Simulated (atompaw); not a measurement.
## osmium PAW (atompaw): all-electron and pseudo phase curves

```
Element                 : Os
Generator               : atompaw 4.2.0.5
Type                    : PAW
Functional              : PBEsol
Relativity              : scalar-relativistic
Frozen core             : [Kr] 4d10 4f14 5s2
Valence charge          : 14
Reference configuration : 5p6 5d6 6s2 6p0
Partial waves           : 6s (bound): rc 2.35 bohr; 6s channel at 0.9 Ry: rc 2.35 bohr; 5p (bound): rc 2.05 bohr; 6p (bound, empty): rc 2.35 bohr; 5d (bound): rc 2.35 bohr; 5d channel at 4.8 Ry: rc 1.95 bohr
Local potential         : troulliermartins scheme with l = 3 at 0 Ry, radius 2.25 bohr
Core correction         : smooth core density matched at 2.15 bohr
Augmentation charge     : sinc compensation charge, radius 1.90 bohr; PAW radius 2.35 bohr; waves and projectors: custom rrkj vanderbiltortho
```

The phase is arctan(r·u′/u) with u = r·R(r), unwrapped; energies in Ry, scanned from -6 to 5 Ry. A pole is an energy at which the radial function vanishes at the test radius. The pseudo phase is shifted by a multiple of π to meet the all-electron one at the reference energy, and phase errors are pseudo minus all-electron; the curves can meet again beyond the range given. Levels narrower than the energy grid can be missing from the lists of poles. Where the grid stepped over a known ghost or core level, its pole and its step of π were put in at the level’s energy.

| channel | radius (bohr) | reference energy (Ry) | poles, all-electron | poles, pseudo | unbroken range about the reference energy with phases within 0.05 rad | phase error 1 Ry above the reference energy (rad) |
| --- | --- | --- | --- | --- | --- | --- |
| s | 2.35 | -0.45 | 3.11 | -1.98, 3.09 | above -2.0 | -0.000 |
| p | 2.35 | -0.09 | -3.60 | -3.60, 2.03 | below 0.6 | -0.183 |
| d | 2.35 | -0.46 | 0.31 | 0.31 | the whole range | +0.002 |

Note: ghost state, extra bound levels that the all-electron valence spectrum of the same l lacks: s at -26.9 eV. A true bound ghost makes a file unfit for plane-wave use.

Phases in the d channel:

```
E (Ry)  all-electron  pseudo
 -6.00         1.392   1.394
 -5.52         1.384   1.385
 -5.04         1.374   1.376
 -4.56         1.363   1.364
 -4.08         1.349   1.350
 -3.60         1.331   1.333
 -3.12         1.308   1.310
 -2.64         1.277   1.279
 -2.16         1.228   1.230
 -1.68         1.139   1.143
 -1.20         0.919   0.923
 -0.72        -0.104  -0.101
 -0.24        -1.291  -1.290
  0.24        -1.551  -1.549
  0.72        -1.661  -1.659
  1.20        -1.736  -1.734
  1.68        -1.807  -1.803
  2.16        -1.891  -1.887
  2.64        -2.014  -2.008
  3.12        -2.234  -2.226
  3.60        -2.716  -2.705
  4.08        -3.539  -3.535
  4.56        -4.089  -4.089
```

The atompaw run behind this needed 22 s of wall time on one thread (processor not recorded).
